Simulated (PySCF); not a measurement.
Precursor series metal swap MX4 OH: [Hf(OH)4], [Ta(=O)(OH)3], [Mo(=O)(OH)4] and [Mo(=O)2(OH)2], in the table's order. Isolated molecules, 0 K electronic values unless said otherwise. One relaxed conformer stands for each flexible species; it need not be the lowest.

The charge on the central atom (Mulliken) from two functionals at the same geometries (BP86-D3(BJ)/def2-SVP), both in PySCF: PBE-D3(BJ)/def2-TZVP and TPSSh-D3(BJ)/def2-TZVP. 

```
species                      PBE-D3(BJ)/def2-TZVP (e)  TPSSh-D3(BJ)/def2-TZVP (e)
---------------------------  ------------------------  --------------------------
M = Hf                                           1.43                        1.64
M = Ta, oxo                                      1.34                        1.54
M = Mo, oxo ([Mo(=O)(OH)4])                      1.49                        1.70
M = Mo, dioxo                                    1.64                        1.84
```

Over these rows, drawn at random from the members with no instability flagged (it was tested for open shells, ions and some series alone), PBE minus TPSSh-D3(BJ): about -0.2 e in every row.
